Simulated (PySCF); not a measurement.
## 33S chemical shifts

PySCF 2.14.0 with density-fitted response routines calculation with GIAO PBE0/pcSseg-1 shieldings and GFN2-xTB structure; one averaged value for each set of equivalent atoms, no relativistic terms, a single conformation, in vacuum.

Shieldings were converted by a linear fit to measured shifts: 33S: δ = 158.28 − 0.937σ (rms 33.3 ppm, 20 shifts vs sulfate, solution or neat liquid). Occasional misses reach two or three times the rms, and more in compound classes unlike the fitted ones.

Q: Give the 33S shifts of `C=C([SiH2]OC(C)=S)S[SiH3]`, `[SiH3]O[C@@H]1SC[C@H]1S`, `[SiH3]S/C=C\[Si@@H]1OCCS1`, `F[C@H]1C[SiH2]SCS1`.

A: 
```tsv
compound	environment	δ (ppm)
[CH2:1]=[C:2]([SiH2:3][O:4][C:5]([CH3:6])=[S:7])[S:8][SiH3:9]	S7: thione sulfur	153
[CH2:1]=[C:2]([SiH2:3][O:4][C:5]([CH3:6])=[S:7])[S:8][SiH3:9]	S8: sulfur bonded to C, Si	-408
[SiH3:1][O:2][C@@H:3]1[S:4][CH2:5][C@H:6]1[SH:7]	S4: sulfide sulfur	-246
[SiH3:1][O:2][C@@H:3]1[S:4][CH2:5][C@H:6]1[SH:7]	S7: thiol sulfur	-357
[SiH3:1][S:2]/[CH:3]=[CH:4]\[Si@@H:5]1[O:6][CH2:7][CH2:8][S:9]1	S2: sulfur bonded to C, Si	-397
[SiH3:1][S:2]/[CH:3]=[CH:4]\[Si@@H:5]1[O:6][CH2:7][CH2:8][S:9]1	S9: sulfur bonded to C, Si, in a 5-membered ring	-450
[F:1][C@H:2]1[CH2:3][SiH2:4][S:5][CH2:6][S:7]1	S7: sulfide sulfur	-214
[F:1][C@H:2]1[CH2:3][SiH2:4][S:5][CH2:6][S:7]1	S5: sulfur bonded to C, Si, in a 6-membered ring	-418
```

Q: Match the shifts 149, 11, -39, -293 ppm to `C[S@@](=O)Cc1ccccc1`, `C=C(F)SCC=O`, `O=S(=O)(O)C(F)(F)C(F)(F)F`, `CC(=O)c1nnsc1F`.

A: 149: CC(=O)c1nnsc1F (aromatic ring sulfur); 11: C[S@@](=O)Cc1ccccc1 (sulfoxide sulfur); -39: O=S(=O)(O)C(F)(F)C(F)(F)F (sulfonyl sulfur); -293: C=C(F)SCC=O (sulfide sulfur).

Time and hardware: 8 timed runs behind this (PBE0/pcSseg-1 NMR shielding; inputs of 12 to 20 atoms) needed 26 s to 1.9 min of wall time each (median 37 s), on one thread of Arm Neoverse N1 or Arm Neoverse V2 (where recorded). Some hosts were shared with other jobs.
